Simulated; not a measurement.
The Se3–H4 bond of FHSeTe (SMILES F[Te][SeH]) is stretched (multiplicity 1, the rest rigid).
Geometry at rest (charge 0, multiplicity 1):
```xyz
4

Te     0.42184     0.29812     0.73234
F      1.58576     1.33129    -0.42384
Se    -1.05810    -0.75106    -0.97162
H     -0.23198    -1.94799    -1.23184
```

Frozen-core correlation. Filled d and f shells under p-block atoms count as core.

Codes used: unnamed code (Gaussian orbitals). Values without a source in brackets are computed. In def2 rows elements past Kr take small-core potentials, without spin–orbit coupling.

Energies above the point at 1.477 Å (the B3LYP-D3(BJ) bond length), FIC-MRCISD+Q on CASSCF(4,3)/def2-TZVPP (kcal/mol): 6.32 at 1.330 Å; 4.43 at 1.625 Å; 71.61 at 4.728 Å.

Take the last value as the depth D of a Morse curve D(1 − e^(−a(R − R₀)))², fit a and R₀ to the two near points, and test it at 1.995 and 2.586 Å.


With D = 71.6, both near points (counted from the curve's value at 1.477 Å) are met by a = 1.85 Å⁻¹ and R₀ = 1.470 Å, so k = 2Da² = 490 kcal/(mol Å²). The curve then gives 27.6 and 54.6 kcal/mol; the level itself gives 29.6 and 60.1, so Morse is off by -2.0 and -5.5.

Doubts at one or more of the structures used: active orbitals that take no part (FIC-MRCISD+Q on CASSCF(4,3)/def2-TZVPP).

The program is a quantum-chemistry and plane-wave code.
